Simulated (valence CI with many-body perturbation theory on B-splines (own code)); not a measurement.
**Hs CIII in brief**

Method: configuration interaction combined with many-body perturbation theory (CI+MBPT): four valence electrons over a frozen Dirac-Fock core [He], radial functions for each j: 11 s, 11 p, 10 d, 8 f, 5 g, 2 h, with the one-electron correlation potential Σ1 (screened to all orders), the two-electron term Σ2, the three-electron term Σ3, Breit, model QED; selected single and double excitations, second order for the rest, scaled by the run's own slope (own B-spline code, finite nucleus).

No measured spectrum was set against this ion. As an estimate, large intervals hold to a few tenths of a per cent, small ones and those within an open d or f shell to about a per cent. Among the levels kept, up to 1400 cm⁻¹ of a level comes from second order outside the variational space, and about a tenth of that is noise between levels of different J, which matters for small intervals.

Levels are named by their leading jj configuration (3d3/2^4 stands for four electrons in 3d with j = 3/2), which in mixed levels can hold well under half, so a name can repeat and another be missing.

Rates and lifetimes use the calculated energies. Strong lines usually hold to 10 to 20 %, long lifetimes can be off by a factor of two.

Problem. What is the ground level?

Solution. (2s^2 2p1/2^2) J=0, composition 67 % 2s²2p² ³P + 33 % 2s²2p² ¹S.

Problem. How well does LS coupling describe the low levels?

Solution. Among the lowest 20 levels the leading LS term, summed over configurations, holds 69 % on average. For single configurations the figures are 68 % in LS and 100 % in jj coupling. Terms mix most in the J = 1 level at 725.1 Ry, where the leading one holds 33 %.

Problem. Among levels below 3015.3 Ry, which E1 lines absorb most strongly from the ground level?

Solution. to (2s^2 2p1/2 3d3/2) J=1 at 0.04077 nm, f = 0.803; to (2s 2p1/2^2 2p3/2) J=1 at 0.1257 nm, f = 0.563; to (2s 2p1/2^2 3p1/2) J=1 at 0.04417 nm, f = 0.279.

Problem. Where does the other parity begin?

Solution. At (2s 2p1/2^2 2p3/2) J=2, 713.7 Ry.

Problem. What is the ionisation energy?

Solution. 47311 eV; NIST lists 47300 ± 500 eV (theoretical).

Cost: a run of the calculation behind this took 1.7 min of wall time on one thread of Arm Neoverse V2. The host was shared with other jobs, which can slow a run.
